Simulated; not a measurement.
Starting geometry of a relaxation: [H3OSi]− (intended: bonds O1–Si2, Si2–H3, Si2–H4, Si2–H5), all coordinates scaled by 0.88.

```xyz
5

O      1.4173    -0.0329    -0.2006
Si     0.0807    -0.0018    -0.0118
H     -0.5022     1.1902    -0.1473
H     -0.3518    -0.3893     1.1899
H     -0.6440    -0.7661    -0.8302
```
Charge -1, spin multiplicity 1.

Level of theory: PBE/def2-TZVPD, restricted.

After 7 energy evaluations the energy has fallen by 73.1 kcal/mol and the intended bonds are there. The end point (C3v): minimum.

Final geometry:
```xyz
5

O      1.6702    -0.0390    -0.2356
Si     0.1030    -0.0024    -0.0145
H     -0.5949     1.3650    -0.1673
H     -0.4208    -0.4463     1.3670
H     -0.7576    -0.8772    -0.9495
```

Bonds are judged by distance (1.2 times the sum of covalent radii, 1.32 for bridging hydrogen, 1.5 where pieces are held stiffly; atoms across a flat four-ring of two O, N, S or halogen bridges, and doubly bridged s-block atoms, are not joined).
